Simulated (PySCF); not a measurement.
This PySCF input asks for the NMR shieldings of `InChI=1S/C6H9BOSe/c1-4-5(8-2)3-9-6(4)7/h3H,7H2,1-2H3`; the geometry comes from GFN2-xTB.

```python
import basis_set_exchange as bse
import numpy as np
from pyscf import gto, dft
from pyscf.prop import nmr

atoms = """
B    -2.907597    1.413828    0.203929
C    -1.410484    1.141454    0.200852
Se   -0.183048    2.552009    0.526486
C     1.178581    1.324617    0.320004
C     0.703389    0.072568    0.043657
O     1.437312   -1.052626   -0.166728
C     2.835698   -0.928824   -0.104325
C    -0.718409   -0.032441   -0.019892
C    -1.341151   -1.351578   -0.327001
H    -3.286750    2.506976    0.381767
H    -3.678354    0.551758    0.032525
H     2.207321    1.619444    0.415732
H     3.209603   -0.236287   -0.865896
H     3.162775   -0.587114    0.883345
H     3.233177   -1.924404   -0.294052
H    -1.220315   -1.574937   -1.387270
H    -0.831945   -2.134605    0.231969
H    -2.398563   -1.353520   -0.086759
"""
names = dict.fromkeys(["B", "C", "Se", "O", "H"], "pcSseg-1")
basis = {el: gto.basis.parse(bse.get_basis(n, elements=[el], fmt="nwchem")) for el, n in names.items()}
mol = gto.M(atom=atoms, basis=basis, charge=0, verbose=0)
mf = dft.RKS(mol, xc="PBE0")
mf.grids.level = 2
mf.grids.alignment = dft.numint.BLKSIZE   # the property module wants whole blocks of grid points
mf.conv_tol = 1e-9
mf.kernel()

calc = nmr.RKS(mf)   # GIAO
C = mf.mo_coeff
Co = C[:, mf.mo_occ > 0]
resp = mf.gen_response(singlet=True, hermi=2)
def vind(x):   # induced exchange potential for any number of trial vectors
    d = np.einsum("pi,xij,qj->xpq", C, 2 * x.reshape(-1, C.shape[1], Co.shape[1]), Co, optimize=True)
    return np.einsum("xpq,pi,qj->xij", resp(d - d.transpose(0, 2, 1)), C, Co, optimize=True).ravel()
mo1, _ = nmr.rhf.solve_mo1(calc, with_cphf=vind)
sigma = calc.kernel(mo1)
for i, s in enumerate(sigma):   # ppm
    print("%2d %-2s %9.2f" % (i, mol.atom_pure_symbol(i), np.trace(s) / 3))
```

Problem. Give the expected output.

Solution. 
```
 0 B      42.11
 1 C      27.94
 2 Se   1166.08
 3 C      59.57
 4 C      22.22
 5 O     227.73
 6 C     129.11
 7 C      30.55
 8 C     169.78
 9 H      25.28
10 H      24.51
11 H      24.59
12 H      27.83
13 H      27.83
14 H      27.31
15 H      29.47
16 H      29.09
17 H      28.53
```

These numbers come from an equivalent density-fitted implementation of the same equations, which agrees with the script to about 0.01 ppm for H and up to a few tenths of a ppm for heavy atoms, so last digits may differ.

Relativistic effects, spin–orbit coupling among them, are left out; they matter for Se and for the light atoms bonded to it.

Size and cost of the density-fitted run: 222 basis functions, 100 s wall time on 1 thread of an Arm Neoverse N1, shared host; peak memory 1 GiB.
